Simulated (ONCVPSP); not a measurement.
# Building the ONCV potential for H (PBE, scalar-relativistic).

- Element: H
- Generator: ONCVPSP 4.0.1
- Type: optimised norm-conserving Vanderbilt (ONCV)
- Functional: PBE
- Relativity: scalar-relativistic
- Frozen core: none
- Valence charge: 1
- Reference configuration: 1s1
- Partial waves: 1s: rc 0.85 bohr, ncon 4, nbas 9, qcut 9.8 1/bohr, 2 projectors, debl 1.3 Ha; p scattering state at 0.04 Ha: rc 0.85 bohr, ncon 4, nbas 7, qcut 10.9 1/bohr, 2 projectors, debl 2.3 Ha
- Local potential: polynomial inside 0.55 bohr (lpopt 5, dvloc0 0 Ha)
- Core correction: none

All-electron outer shells of the reference configuration (PBE, scalar-relativistic, ld1.x):

```csv
shell,level (eV),outermost node (bohr),outermost maximum (bohr)
1s,-6.49,–,1.03
```

(1) Estimate the cutoffs (Ha) at which the residual kinetic energy of the hardest occupied pseudo-wave falls to 1 and 0.1 mHa per electron.

(2) What does a ghost test show?

Answers

(1) 23 Ha and 36 Ha.

(2) No bound ghost flagged; no localised positive-energy state flagged.

Cost: the ONCVPSP run behind this took 1.8 s (wall time) on one thread (processor not recorded).
